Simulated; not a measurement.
All-electron atom: Gd in [Xe] 4f7 5d0.5 6s2 7s0.5 (fractional occupations, a model configuration). Method: Dirac Kohn-Sham, BLYP, spin-unpolarised, spherical densities, point nucleus; open shells fill j = l - 1/2 first; computed with a radial shooting solver on a logarithmic mesh with Libxc functionals.

Spin-orbit splittings of the eigenvalues, e(l+1/2) - e(l-1/2), with zeta = 2 splitting/(2l+1) and mean radii in bohr:

\begin{tabular}{lrrrrr}
shell & occ. & splitting (eV) & zeta (eV) & <r> j=l-1/2 & <r> j=l+1/2 \\ \hline
2p & 6 & 696.1 & 464.1 & 0.07745 & 0.08429 \\
3p & 6 & 142.8 & 95.18 & 0.2336 & 0.2467 \\
3d & 10 & 31.11 & 12.44 & 0.2187 & 0.2228 \\
4p & 6 & 31.80 & 21.20 & 0.5648 & 0.5944 \\
4d & 10 & 5.746 & 2.298 & 0.6303 & 0.6408 \\
4f & 7 & 0.7533 & 0.2152 & 0.8600 & 0.8728 \\
5p & 6 & 4.384 & 2.923 & 1.493 & 1.588 \\
5d & 0.5 & 0.3027 & 0.1211 & 2.586 & 2.663 \\
\end{tabular}

Run time: the run behind this took 0.17 s of wall time on one thread of AMD EPYC 7R43. The host was shared with other jobs, which can slow a run.
